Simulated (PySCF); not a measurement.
Db⁹⁴⁺ (dubnium, charge +94): UHF calculation

Configuration: [Ne] 3s1, 2S determinant. Calculation: PySCF 2.14, in an even-tempered Gaussian basis (16 s from 40 bohr⁻², ratio 2.5; 13 p from 52 bohr⁻², ratio 2.5; 4 d from 180 bohr⁻², ratio 2.7; 4 f from 280 bohr⁻², ratio 2.7); scalar relativity by spin-free X2C-1e.

```json
{
 "Total energy": "-25479.086977 hartree",
 "One-electron energy": "-26694.8761 hartree",
 "Hartree (Coulomb) energy": "1463.8103 hartree",
 "Exchange energy": "-248.0212 hartree",
 "⟨S²⟩": "0.7500",
 "⟨L²⟩": "0.000",
 "Sum of ⟨r⟩": "0.4809 bohr",
 "Sum of ⟨r²⟩": "0.03351 bohr²"
}
```

```tsv
shell	electrons	mean orbital energy (eV)	rms radius, mean of both spins (bohr)
1s α	1	-172582.9	0.0122
1s β	1	-172543.0	0.0122
2s α	1	-42216.9	0.0493
2s β	1	-42183.1	0.0493
2p α	3	-35603.3	0.0482
2p β	3	-35592.6	0.0482
3s α	1	-17124.6	0.120
```

Spin-orbit coupling, which splits the p, d and f shells strongly at this Z, is absent.

Densities and radii are taken from the X2C orbitals without a picture-change correction, which distorts them close to the nucleus.
